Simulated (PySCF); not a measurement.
Ga2(mu-Cl)2(Me)4 (C4H12Cl2Ga2), SMILES [CH3][Ga]([CH3])[Cl].[CH3][Ga]([CH3])[Cl] (of the two monomers; the molecule is their bridged dimer), neutral, multiplicity 1.

Geometry optimised at PBE0-D3(BJ)/def2-SVP. The isomer is the one that the SMILES or the coordinates give; other isomers of the formula were not compared.

These are CAM-B3LYP/def2-SVP in PySCF values and carry that method's errors.

Symmetry labels are those of the subgroup C2v that the program uses (full group C2v).

Computed valence orbital energies around the gap with their symmetry:
| orbital | symmetry | energy (eV) |
|---|---|---|
| HOMO−7 | A2 | -11.27 |
| HOMO−6 | A1 | -10.94 |
| HOMO−5 | A1 | -10.63 |
| HOMO−4 | B2 | -10.46 |
| HOMO−3 | B2 | -10.30 |
| HOMO−2 | B1 | -9.78 |
| HOMO−1 | B1 | -9.39 |
| HOMO | A1 | -8.92 |
| LUMO | B2 | 1.31 |
| LUMO+1 | A1 | 1.62 |
| LUMO+2 | B1 | 1.90 |
| LUMO+3 | B1 | 2.41 |
